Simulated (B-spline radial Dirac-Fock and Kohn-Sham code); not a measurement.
**X-ray scattering factor of Tl⁸⁰⁺**

System: thallium as Tl⁸⁰⁺ in the configuration 1s1.

Method: relativistic Hartree-Fock (Dirac-Fock) wave functions, averaged over the configuration. Computed with an atomic code on a B-spline grid. f₀ is the Fourier transform of the spherical electron density, S the Waller-Hartree incoherent function, and s = sin θ/λ. The electron scattering factor follows from the Mott-Bethe formula f_e = 0.023934 Å⁻¹·(Z − f₀)/s².

| s (Å⁻¹) | f₀ | S | f_e (Å) |
| --- | --- | --- | --- |
| 0 | 1.000 | 0.000 | – |
| 0.1 | 1.000 | 0.000 | 191.472 |
| 0.12 | 1.000 | 0.000 | 132.967 |
| 0.14 | 1.000 | 0.000 | 97.690 |
| 0.17 | 1.000 | 0.000 | 66.253 |
| 0.2 | 1.000 | 0.000 | 47.868 |
| 0.25 | 1.000 | 0.000 | 30.636 |
| 0.3 | 1.000 | 0.000 | 21.275 |
| 0.36 | 1.000 | 0.001 | 14.774 |
| 0.44 | 0.999 | 0.001 | 9.890 |
| 0.53 | 0.999 | 0.001 | 6.816 |
| 0.64 | 0.999 | 0.002 | 4.675 |
| 0.78 | 0.998 | 0.003 | 3.147 |
| 0.94 | 0.998 | 0.005 | 2.167 |
| 1.14 | 0.997 | 0.007 | 1.473 |
| 1.38 | 0.995 | 0.010 | 1.005 |
| 1.67 | 0.993 | 0.015 | 0.687 |
| 2.02 | 0.989 | 0.021 | 0.469 |
| 2.45 | 0.984 | 0.031 | 0.319 |
| 2.96 | 0.977 | 0.045 | 0.219 |
| 3.58 | 0.967 | 0.065 | 0.149 |
| 4.34 | 0.952 | 0.094 | 0.102 |
| 5.25 | 0.931 | 0.133 | 0.070 |

f₀ starts at the number of electrons, 1. The sum of ⟨r²⟩ over the electrons is 0.0003602 bohr². For an ion f_e diverges as s goes to zero, because of the net charge.
